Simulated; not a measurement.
Reaction (formal exchange of groups at the Si–C bond): `C[SiH2]F` + `FC[CH](F)[SnH3]` → `F[SiH2][CH](F)[SnH3]` + `CCF`

Calculated with an electronic-structure code (gas phase, PBE0-D4/def2-TZVP geometries, no zero-point term in ΔE). CCSD(T)/CBS adds triple-zeta CCSD(T) − MP2 to the extrapolated MP2 energy (def2 sets, frozen cores). DFT in def2-TZVPP. Elements past krypton have def2 core potentials. For Sn outer-core shells are correlated without core-valence functions, which leaves a few kJ/mol of doubt a bond. One conformer a species, not always the lowest.

`C[SiH2]F`:

Cartesian coordinates in Å:
```
C 0.733 -0.635 -0.171
Si -0.661 0.535 0.180
F -0.535 1.815 -0.779
H 1.699 -0.159 0.009
H 0.660 -1.511 0.480
H 0.705 -0.979 -1.207
H -1.980 -0.092 -0.092
H -0.620 1.027 1.580
```

`FC[CH](F)[SnH3]`:

Cartesian coordinates in Å:
```
F 1.971 0.659 1.706
C 0.700 0.538 1.173
C 0.743 -0.034 -0.206
F 1.320 0.876 -1.083
Sn -1.248 -0.534 -0.954
H 0.245 1.533 1.168
H 0.123 -0.123 1.831
H 1.365 -0.935 -0.214
H -1.095 -0.933 -2.601
H -1.856 -1.863 -0.070
H -2.268 0.816 -0.749
```

`F[SiH2][CH](F)[SnH3]`:

```xyz
11

F    -1.238   -1.400   -1.341
Si   -1.479    0.099   -0.821
C    -0.387    0.312    0.690
F    -0.397    1.669    1.050
Sn    1.679   -0.318    0.372
H    -2.924    0.249   -0.523
H    -1.058    1.045   -1.880
H    -0.768   -0.260    1.544
H     2.184    0.186   -1.176
H     2.619    0.433    1.579
H     1.770   -2.015    0.505
```

`CCF`:

Z-matrix (Å, degrees):
```
C
C 1 1.504
H 1 1.092 2 110.8
H 1 1.093 2 109.9 3 119.7
H 1 1.091 2 110.8 3 -120.6
F 2 1.386 1 110.1 3 60.3
H 2 1.094 1 111.6 3 179.4
H 2 1.094 1 111.6 3 -58.8
```

(1) Is it downhill or uphill in electronic energy at CCSD(T)/CBS, and by how much? (Estimate.)

(2) What do these levels give: PBE0-D4, PBE, PBE0, HF/def2-TZVPP, CCSD/def2-TZVPP, CCSD/CBS(def2)? (Estimate.)

Largest T1 diagnostic among the species: 0.013.

## Answers

(1) Computed: Uphill: ΔE = +0.25 eV.

(2) The calculation gave: PBE0-D4 0.26, PBE 0.26, PBE0 0.27, HF/def2-TZVPP 0.24, CCSD/def2-TZVPP 0.26, CCSD/CBS(def2) 0.24 eV.

Wall times of runs on species here (8 to 11 atoms): PBE0-D4/def2-TZVPP single point (4 runs), 1.6 to 5.5 s each on 2 to 4 threads; CCSD(T)/def2-TZVPP single point (4 runs), 1.9 s to 5.4 min each on 2 to 4 threads, plus one NVIDIA H100 GPU for 2 of the runs; PBE0-D4/def2-TZVP relaxation (4 runs), 9.5 to 45 s each on 2 to 4 threads, plus one NVIDIA H100 GPU for one of the runs; PBE0-D4/def2-TZVP vibrational analysis (2 runs), 30 to 59 s each on 2 threads. They ran on AMD EPYC 7R13 or Arm Neoverse V1 (where recorded). Some hosts and some GPUs were shared with other jobs. The program was a development build.
